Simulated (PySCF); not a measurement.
Ga(H)(OH)(NH2) (GaH4NO), SMILES [NH2][GaH][OH]. Atoms are numbered in the order given.

```xyz
7

Ga    -0.3359     0.0268     0.0000
H     -1.8781     0.1185     0.0000
O      0.6069     1.5499     0.0000
H      1.5597     1.4370     0.0000
N      0.5903    -1.5344     0.0000
H      1.5935    -1.6061     0.0000
H      0.1499    -2.4386     0.0000
```

The structure is a stationary point at ωB97X-D3(BJ)/def2-TZVP. Other conformers were not sampled.

All values below come from B3LYP/def2-TZVPD (PySCF).

Mulliken values depend strongly on the basis, most of all with diffuse functions as here. Atomic charges (e):

| atom | Mulliken | IAO | meta-Löwdin |
|---|---|---|---|
| Ga1 | 0.39 | 0.86 | 0.69 |
| H2 | -0.17 | -0.14 | -0.07 |
| O3 | -0.50 | -0.78 | -0.73 |
| H4 | 0.27 | 0.35 | 0.33 |
| N5 | -0.34 | -0.83 | -0.67 |
| H6 | 0.18 | 0.26 | 0.22 |
| H7 | 0.18 | 0.27 | 0.23 |
